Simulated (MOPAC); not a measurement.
Si-H bond lengths (Å) of neutral closed-shell molecules, written as SMILES: in each the longest such bond at B3LYP-D3(BJ)/def2-TZVP (unnamed code), beside the same bond after optimisation at PM3 (MOPAC) from that structure, whose symmetry is kept, so that a structure may be a saddle point there. B3LYP-D3(BJ)/def2-TZVP serves to compare with and is no measurement.

The rows were drawn at random among computed neutral closed-shell members with both values; the withheld row is one of them. Species whose geometry shows other bonds than their SMILES are left out. Runs that failed or changed their bonding are left out, and none for the size of its difference.

| species | PM3 (MOPAC) (x) | B3LYP-D3(BJ)/def2-TZVP (y) |
|---|---|---|
| C=[SiH2] (CH4Si) [methylidenesilane] | 1.483 | 1.473 |
| C=C(C)C(=O)[SiH3] | 1.491 | 1.483 |
| [SiH3]P (SiPH5) [silylphosphane] | 1.490 | 1.482 |
| CC[SiH3] | 1.494 | 1.485 |
| C[SiH2]/C=C/C | 1.500 | 1.487 |
| C[SiH2]N[SiH](C)C | 1.509 | 1.490 |
| N[SiH2][SiH2]N | 1.497 | 1.492 |

### Question
Fit a constant shift, y = x + a, and use it for O([SiH3])CO[SiH3] [silyloxymethoxysilane], where PM3 (MOPAC) gives 1.502 Å.

### Answer
The mean of y - x is a = -0.0103 Å, and the rows scatter about it by 0.0042 Å (root mean square). Prediction for O([SiH3])CO[SiH3] [silyloxymethoxysilane]: 1.492 Å. The length at B3LYP-D3(BJ)/def2-TZVP is 1.484 Å, so the fit misses by +0.008 Å, against +0.018 Å without it. The fit is meant for species like these alone.
